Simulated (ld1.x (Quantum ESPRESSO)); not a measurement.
**Configuration tests for Ca (Z = 20) (RRKJ)**

calcium, norm-conserving RRKJ (Kleinman–Bylander form), made with ld1.x (Quantum ESPRESSO) 7.5 (LDA (PZ), scalar-relativistic). Core [Ne], reference 3s2 3p6 3d1 4s1 4p0. Waves: 3p (bound): rc 1.30 bohr; 3d (bound): rc 2.45 bohr; 3s (bound): rc 1.10 bohr. Local part: the s channel. Core correction: a·sin(br)/r model core inside 0.65 bohr. rho0 = 0.001.

Occupied shells without a wave of their own: 4s. They enter only through the test configuration that unscreens the potential, and ld1.x also counts them in the model core charge.

Energies are relative to the spin-unpolarised reference configuration 3s2 3p6 3d1 4s1 4p0; without spin polarisation the order of configurations can differ from experiment. Spin-polarised rows fill each open shell by Hund’s rule, majority spin first.

ld1.x takes every shell without a wave as core, so the model core holds the 4s electrons as well and exchange and correlation see them twice. This cancels in the reference configuration, but the file is broken for other ones, and its errors say nothing about a proper core correction.

| valence configuration | charge | ΔE all-electron (eV) | error AE − PS (meV) |
| --- | --- | --- | --- |
| 3s2 3p6 3d0 4s2 4p0 | 0 | -2.242 | +41 |
| 3s2 3p6 3d0 4s1 4p0 | +1 | 4.221 | -13 |
| 3s2 3p6 3d0 4s0 4p0 | +2 | 16.171 | -461 |
| 3s2 3p6 3d1 4s0 4p0 | +1 | 5.557 | -199 |
| 3s2 3p6 3d0 4s0 4p2 | 0 | 2.875 | -28 |
| 3s2 3p6 3d0 4s1.5 4p0 | +0.5 | 0.325 | +39 |
| 3s2 3p6 3d0 4s0 4p1 | +1 | 7.343 | -30 |
| 3s2 3p6 3d1 4s1 4p0 (spin-polarised) | 0 | -0.421 | -87 |
| 3s2 3p6 3d0 4s1 4p0 (spin-polarised) | +1 | 4.013 | -75 |

Time and hardware: the run behind this took 1.6 s on one thread (processor not recorded).
